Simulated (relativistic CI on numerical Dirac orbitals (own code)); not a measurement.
**Lv⁸³⁺: q coefficients and field-shift factors**

Method of calculation: Dirac-Coulomb-Breit CI, orbitals from a KLI potential per configuration, derivatives by finite differences, unscaled Slater integrals, QED left out (own radial code, finite nucleus).

Configurations in the expansion (outside the closed core [Ar] 3d10): 4s²4p³, 4s²4p²4d, 4s4p⁴, 4s²4p4d², 4s²4p²4f, 4p⁵, 4s4p³4d, 4s²4p4f². Levels of other configurations are missing.

With x = (α/α₀)² − 1 an excitation energy changes as ω = ω₀ + qx; K = 2q/ω₀ is the relative enhancement. Terms are leading LS components, so labels can repeat. The field-shift factor is F = δν/δ⟨r²⟩ for the transition from the lowest level.

Lowest level 4s²4p³ ²P°3/2.

| Level | ω₀ (cm⁻¹) | q (cm⁻¹) | K | F (GHz/fm²) |
| --- | --- | --- | --- | --- |
| 4s²4p²4d ²D3/2 | 2571528 | 247900 | 0.193 | 870 |
| 4s²4p²4d ²D5/2 | 4322159 | 1.99e+06 | 0.921 | 1490 |
| 4s²4p²4f ²F°5/2 | 7008435 | 1.991e+06 | 0.568 | 2190 |
| 4s²4p²4f ²F°7/2 | 7572778 | 2.49e+06 | 0.658 | 2490 |
| 4s²4p³ ⁴S°3/2 | 9406482 | 1.766e+07 | 3.76 | -46400 |
| 4s²4p³ ²D°5/2 | 9478252 | 1.761e+07 | 3.72 | -46300 |
| 4s²4p³ ²P°1/2 | 9587028 | 1.764e+07 | 3.68 | -46300 |
| 4s4p⁴ ⁴P5/2 | 11273148 | 1.767e+07 | 3.14 | -173000 |
| 4s4p⁴ ²S1/2 | 11517457 | 1.767e+07 | 3.07 | -169000 |
| 4s4p⁴ ²P3/2 | 11524054 | 1.764e+07 | 3.06 | -161000 |
| 4s²4p²4d ⁴F5/2 | 11959816 | 1.788e+07 | 2.99 | -45700 |
| 4s²4p²4d ⁴D1/2 | 11978862 | 1.791e+07 | 2.99 | -46000 |
| 4s²4p²4d ⁴F3/2 | 11980116 | 1.789e+07 | 2.99 | -47600 |
| 4s²4p²4d ²G7/2 | 12042431 | 1.787e+07 | 2.97 | -45300 |
| 4s²4p²4d ²D5/2 | 12284408 | 1.786e+07 | 2.91 | -46700 |
| 4s²4p²4d ²D3/2 | 12327729 | 1.779e+07 | 2.89 | -56700 |
| 4s²4p²4d ²P1/2 | 12338158 | 1.783e+07 | 2.89 | -50900 |
| 4s²4p²4d ⁴D7/2 | 13579181 | 1.964e+07 | 2.89 | -44700 |
| 4s²4p²4d ²G9/2 | 13667327 | 1.959e+07 | 2.87 | -44600 |
| 4s²4p²4d ²P3/2 | 13702100 | 1.964e+07 | 2.87 | -45200 |
| 4s²4p²4d ²F5/2 | 13731280 | 1.963e+07 | 2.86 | -44800 |
| 4s4p³4d ⁴D°5/2 | 13794824 | 1.795e+07 | 2.6 | -175000 |
| 4s4p³4d ⁴D°3/2 | 13803058 | 1.795e+07 | 2.6 | -174000 |

At this charge energies of transitions that change n are usually good to better than 1 %, and those within a shell (Δn = 0) to a few per cent.
